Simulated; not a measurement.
Consider the substitution at a C–C bond: `C=NC(C)=N` + `[OH][K]` → `C[O][K]` + `C=NC=N`.

Program: an electronic-structure code. Geometries: PBE0-D4/def2-TZVP. ΔE: electronic, gas phase. CCSD(T)/CBS adds triple-zeta CCSD(T) − MP2 to the extrapolated MP2 energy (def2 sets, frozen cores). Functionals use def2-TZVPP. B3LYP here is the variant with VWN-RPA as its local correlation; programs differ in this. For K outer-core shells are correlated without core-valence functions, which leaves a few kJ/mol of doubt a bond. Scalar relativity is left out up to krypton. Each species was taken in one conformer, which may not be the lowest.

`C=NC(C)=N`:

Cartesian coordinates in Å:
```
C -0.516 -1.610 -0.778
N -0.795 -0.718 0.066
C -0.161 0.532 0.003
C 0.762 0.798 1.147
N -0.391 1.412 -0.880
H 0.238 -1.477 -1.563
H -1.041 -2.564 -0.738
H 0.226 0.685 2.092
H 1.580 0.072 1.152
H 1.163 1.805 1.064
H -1.063 1.066 -1.565
```

`[OH][K]`:

Cartesian coordinates in Å:
```
O 0.049 0.385 0.157
K -0.211 -1.647 -0.672
H 0.162 1.262 0.515
```

`C[O][K]`:

Cartesian coordinates in Å:
```
C 0.419 -0.310 0.306
O -0.527 0.389 -0.384
K -2.071 1.532 -1.511
H 0.528 -1.362 -0.034
H 1.437 0.127 0.228
H 0.213 -0.376 1.395
```

`C=NC=N`:

```xyz
8

C     0.003   -0.267    1.387
N    -0.300   -0.563    0.195
C     0.111    0.351   -0.793
N    -0.111    0.202   -2.023
H     0.554    0.643    1.658
H    -0.289   -0.936    2.194
H     0.657    1.239   -0.450
H    -0.625   -0.670   -2.168
```

| level | ΔE (kJ/mol) | difference from CCSD(T)/CBS |
| --- | --- | --- |
| PBE0-D4 | 69.5 | -8.3 |
| ωB97X-V | 70.4 | -7.4 |
| B2PLYP | 67.6 | -10.2 |
| PBE0 | 66.7 | -11.1 |
| B3LYP | 61.1 | -16.7 |
| HF/def2-TZVPP | 55.8 | -22.0 |
| MP2/def2-TZVPP | 80.0 | 2.2 |
| SCS-MP2/def2-TZVPP | 72.8 | -5.0 |
| SCS-MP2/def2-QZVPP | 78.3 | 0.5 |
| CCSD/CBS(def2) | 77.4 | -0.4 |
| CCSD(T)/CBS | 77.8 | 0 |

Largest T1 diagnostic among the species: 0.014.

The D4 term adds +5.0 kJ/mol with B3LYP and +2.8 kJ/mol with PBE0; it sums over pairs of atoms, weighted by their polarisabilities, and B3LYP, whose exchange is more repulsive, gets the larger term. In def2-TZVPP, CCSD(T) changes the Hartree–Fock value by +13.3 kJ/mol (the triples alone add +0.4 kJ/mol) and MP2 changes it by +24.2 kJ/mol.

CCSD(T)/CBS has its own doubt, a few kJ/mol and more with outer-core shells, so smaller differences from it don't rank the levels.

Wall times of runs on species here (3 to 11 atoms): PBE0-D4/def2-TZVPP single point (4 runs), 1.1 to 2.5 s each on 2 to 4 threads; wB97X-V/def2-TZVPP single point (4 runs), 2.9 to 6 s each on 2 to 4 threads; MP2/def2-QZVPP single point (3 runs), 7.5 to 18 s each on 2 to 4 threads; PBE0-D4/def2-TZVP relaxation (4 runs), 6 to 20 s each on 2 to 4 threads; CCSD(T)/def2-TZVPP single point (4 runs), 1.5 to 32 s each on 2 to 4 threads; PBE0-D4/def2-TZVP vibrational analysis (3 runs), 11 to 77 s each on 2 threads. The processor was Intel Xeon 6975P-C (where recorded). Some hosts were shared, and the program was a development build.
